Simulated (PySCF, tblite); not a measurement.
A database entry of computed molecular properties. Lists by class give the value and the number of equivalent atoms.

```json
{
 "formula": "C4H4Cl3",
 "smiles": "Cl[C](Cl)C1(Cl)CC1",
 "inchi": "InChI=1S/C4H4Cl3/c5-3(6)4(7)1-2-4/h1-2H2",
 "charge": 0,
 "multiplicity": 2,
 "geometry_level": "GFN2-xTB",
 "atoms_angstrom": [
  ["Cl", 2.617, 0.118, -1.036],
  ["C", 1.465, 0.331, 0.206],
  ["Cl", 2.077, 0.773, 1.736],
  ["C", 0.196, -0.361, 0.122],
  ["Cl", 0.323, -2.117, 0.562],
  ["C", -1.09, 0.31, 0.496],
  ["C", -0.809, -0.031, -0.938],
  ["H", -1.037, 1.341, 0.807],
  ["H", -1.823, -0.277, 1.026],
  ["H", -1.351, -0.849, -1.383],
  ["H", -0.562, 0.764, -1.624]
 ],
 "electronic_structure_code": "PySCF",
 "results": {
  "GFN2-xTB geometry": {
   "point_group": "Cs",
   "rotational_constants_GHz": [1.754, 1.144, 1.036]
  },
  "GFN2-xTB harmonic vibrations, gas phase": {
   "strongest_ir_bands_cm-1_km_per_mol_modes": [
    [397.1, 13.3, 1],
    [573.5, 10.3, 1],
    [1021.0, 8.9, 1],
    [1076.3, 15.5, 1],
    [1155.2, 12.0, 1],
    [3121.8, 13.1, 1]
   ],
   "zpe_kcal_per_mol": 42.1
  },
  "UKS B3LYP, pcH-1 on C Cl H, non-relativistic, mean-field spin-orbit, GIAO": {
   "g_iso": 2.00984,
   "g_tensor": [2.00152, 2.01232, 2.01567],
   "s2": 0.754,
   "a_iso_by_class_MHz": [
    ["13C", 183.9, 1],
    ["35Cl", 20.8, 1],
    ["35Cl", 9.4, 2],
    ["13C", 7.5, 1],
    ["13C", 6.7, 2]
   ],
   "spin_populations_mulliken_by_atom": [0.09, 0.77, 0.09, -0.04, 0.09, 0.0, 0.0, 0.0, 0.0, 0.0, 0.0]
  }
 }
}
```

⟨S²⟩ is 0.004 above the pure-spin value S(S + 1) = 0.75. With B = h/(8π²I), that is 505.379 GHz u Å² over I, the principal moments of inertia are 288.1, 441.8 and 487.6 u Å² (most abundant isotopes); the inertial defect Ic − Ia − Ib is -242.3 u Å² (zero for a rigid planar frame, negative otherwise). The rotational constants make it an asymmetric top with κ = (2B − A − C)/(A − C) = -0.70, nearer the prolate limit (−1).

 In GFN2-xTB open shells enter through the occupations alone, without spin polarisation, so single modes can be far off. Hyperfine couplings depend on the geometry, which wasn't re-optimised at a DFT level.

For the EPR job (B3LYP), the run took 58 s wall (with the writing of density and orbital grids) on one thread of an Intel Xeon Platinum 8375C at 2.90 GHz, on a shared host, and the process peaked at 0.96 GiB of memory.

Shape of the structure used: `[Cl:1][C:2]([Cl:3])[C:4]1([Cl:5])[CH2:6][CH2:7]1`: Cl1–C2–C4–Cl5 77°.

One conformer stands for the species.
